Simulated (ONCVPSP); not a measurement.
**PBE ONCV dataset for Fr, non-relativistic all-electron reference.**

* Element: francium (Fr)
* Generator: ONCVPSP 4.0.1
* Type: optimised norm-conserving Vanderbilt (ONCV)
* Functional: PBE
* Relativity: non-relativistic
* Frozen core: [Xe] 4f14 5d10
* Valence charge: 9
* Reference configuration: 6s2 6p6 6d1
* Partial waves: 6s: rc 2.70 bohr, ncon 4, nbas 7, qcut 3.8 1/bohr, 2 projectors, debl 1 Ha; 6p: rc 2.60 bohr, ncon 4, nbas 7, qcut 2.6 1/bohr, 1 projector; 6d: rc 4.00 bohr, ncon 4, nbas 9, qcut 2.8 1/bohr, 3 projectors, debl 2.7 Ha
* Local potential: polynomial inside 1.85 bohr (lpopt 5, dvloc0 1 Ha)
* Core correction: Teter function, fcfact 3, rcfact 1.45

All-electron outer shells of the reference configuration (PBE, non-relativistic, ld1.x):

```json
{"shell": "6s", "level (eV)": "-22.22", "outermost node (bohr)": "0.99", "outermost maximum (bohr)": "1.77"}
{"shell": "6p", "level (eV)": "-12.11", "outermost node (bohr)": "1.05", "outermost maximum (bohr)": "2.01"}
{"shell": "6d", "level (eV)": "-0.57", "outermost node (bohr)": "1.26", "outermost maximum (bohr)": "3.39"}
```

Task: Does the generator finish with these settings?

Result: Yes, a potential is produced and its reference levels are reproduced.

Task: Estimate the cutoffs (Ha) at which the residual kinetic energy of the hardest occupied pseudo-wave falls to 1 and 0.1 mHa per electron.

Result: 13 Ha and 21 Ha. The cutoffs count occupied waves only; projector 3 of the d channel, the hardest unoccupied one, needs 40 Ha at the loose tolerance.

Task: Does the potential have ghost states?

Result: No bound ghost flagged; GHOST(+) flagged for s at 28.3 eV, d at 139.4 eV, d at 267.8 eV, d at 406.1 eV, d at 568.1 eV.

Task: Which valence shell sets the plane-wave cutoff?

Result: 6p: 13 Ha for 1 mHa per electron, against 6 Ha for 6s.

Task: Tests: 6s2 6p6 6d0 7s1; 6s2 6p6 6d0; 6s2 6p6 6d0 7s0.5; 6s2 6p6 6d0.5 7s0.5. Which has the largest error in its energy relative to the reference configuration, and how large is it?

Result: 6s2 6p6 6d0 7s1, with -1.4 meV (all-electron minus pseudo) on -1.17 eV.

The ONCVPSP run behind this needed 9.1 s on one thread (processor not recorded).
